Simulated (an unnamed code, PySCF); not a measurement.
(1Z)-1-fluoro-2-methylbuta-1,3-diene (C₅H₇F), SMILES C=C/C(C)=C\F. Atoms are numbered in the order given.

```xyz
13

C      1.9793    -1.0837    -0.3718
C      1.1216    -0.1784     0.1266
C     -0.3110    -0.1204    -0.1677
C     -0.9326    -1.1283    -1.0963
C     -1.0817     0.8306     0.3874
F     -0.5943     1.7593     1.2231
H      1.6629    -1.8733    -1.0583
H      3.0381    -1.0612    -0.1034
H      1.4949     0.5895     0.8100
H     -2.0116    -0.9554    -1.2192
H     -0.7926    -2.1539    -0.7161
H     -0.4647    -1.0867    -2.0939
H     -2.1565     0.9422     0.2194
```
Charge 0, spin multiplicity 1.

The structure is a stationary point at B3LYP-D3(BJ)/def2-SVP. Other conformers were not sampled.

Two levels are set side by side: PBE-D3(BJ)/def2-SVP (unnamed code) and B3LYP-D3(BJ)/def2-SVP (unnamed code). Each level has its own optimised geometry; the coordinates shown are those of the second. Frequencies come from the Hessian of PySCF at each geometry. Differences are taken from unrounded values.

```tsv
quantity	B3LYP-D3(BJ)	PBE-D3(BJ)	PBE-D3(BJ) minus B3LYP-D3(BJ)
mean bond length (Å)	1.223	1.230	0.007
bond C1–C2 (Å)	1.343	1.353	0.010
bond C2–C3 (Å)	1.464	1.462	-0.002
bond C3–C4 (Å)	1.505	1.506	0.001
bond C3–C5 (Å)	1.344	1.356	0.012
bond C5–F6 (Å)	1.341	1.345	0.004
bond C1–H7 (Å)	1.093	1.101	0.008
bond C1–H8 (Å)	1.093	1.100	0.008
bond C2–H9 (Å)	1.094	1.102	0.009
bond C4–H10 (Å)	1.100	1.107	0.007
bond C4–H11 (Å)	1.103	1.110	0.008
bond C4–H12 (Å)	1.103	1.110	0.008
bond C5–H13 (Å)	1.094	1.103	0.009
highest harmonic wavenumber (cm⁻¹)	3241	3180	-62
mean harmonic wavenumber (cm⁻¹)	1409	1370	-39
zero-point energy (kcal/mol)	66.46	64.63	-1.83
```

Exact exchange shortens and stiffens bonds; PBE has none. Differences between two approximate levels are no errors against the true value.
